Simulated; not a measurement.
Results of a calculation; reference values are marked as such.
Correlation energies from several functionals, in hartree. Species: Tl+ [Hg]; Se4+ [Ar] 3d10 4s2; Cd2+ [Kr] 4d10; Eu+ [Xe] 4f7 6s1. Code: a radial shooting solver on a logarithmic mesh with Libxc functionals. Model: non-relativistic Kohn-Sham, PBE, spin-polarised, spherical densities, point nucleus. Every spin shell is full or empty, so the densities are truly spherical. Functionals are evaluated on that one density, not self-consistently.

functional      Tl+     Se4+     Cd2+      Eu+
PW92        -8.3944  -2.8619  -4.4725  -6.1351
VWN5        -8.4284  -2.8753  -4.4923  -6.1615
PZ          -8.4015  -2.8592  -4.4702  -6.1277
Wigner      -4.3375  -1.6153  -2.4778  -3.2316
Chachiyo    -8.3031  -2.8223  -4.4135  -6.0525
PBE         -4.9440  -1.4946  -2.4916  -3.4994
PBEsol      -5.5322  -1.7127  -2.8161  -3.9423
P86         -5.5541  -1.7039  -2.8154  -3.9534
PW91        -5.3031  -1.6303  -2.6922  -3.7719
AM05        -7.9121  -2.6422  -4.1667  -5.7469
TPSS        -4.9424  -1.4987  -2.4933  -3.4991
SCAN        -4.9791  -1.5050  -2.4750  -3.5394
r2SCAN      -4.9950  -1.5162  -2.4882  -3.5557
B95         -6.1368  -1.8313  -3.0327  -4.3199
Tao-Mo      -4.8349  -1.4306  -2.4064  -3.4036

Time and hardware: 4 timed runs behind this took 0.25 to 0.43 s of wall time each, on one thread (processor not recorded).
